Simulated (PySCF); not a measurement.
O3 (SMILES O=[O+][O-]), singlet, geometry from GFN2-xTB; HF/def2-SVP, IEF-PCM(water) (PySCF).

A correct input:

The PySCF input:
```python
from pyscf import gto, scf, solvent

mol = gto.M(
    atom='''
O    -0.06945708    1.07326302   -0.18881454
O     0.00362457   -0.00592030    0.40975419
O     0.06583251   -1.06734272   -0.22093965
''',
    basis='def2-svp',
    verbose=4,
)

mf = scf.RHF(mol)
mf = mf.PCM()
mf.with_solvent.method = 'IEF-PCM'
mf.with_solvent.eps = 78.3553
mf.kernel()
```

It converges to -224.07194 Eh.

Edit:
```diff
 mf = mf.PCM()
-mf.with_solvent.method = 'IEF-PCM'
+mf.with_solvent.method = 'IEFPCM-SMD'
 mf.with_solvent.eps = 78.3553
```

Question: What happens when this is run?

Answer: The model's name is misspelt. The program stops before any SCF cycle: `RuntimeError: Unknown implicit solvent model: IEFPCM-SMD`.

Edit:
```diff
 mf.with_solvent.method = 'IEF-PCM'
-mf.with_solvent.eps = 78.3553
+mf.with_solvent.eps = 'water'
 mf.kernel()
```

Question: Predict the outcome of the edited job.

Answer: Eps was given the solvent's name. The program stops before any SCF cycle: `TypeError: unsupported operand type(s) for -: 'str' and 'float'`.
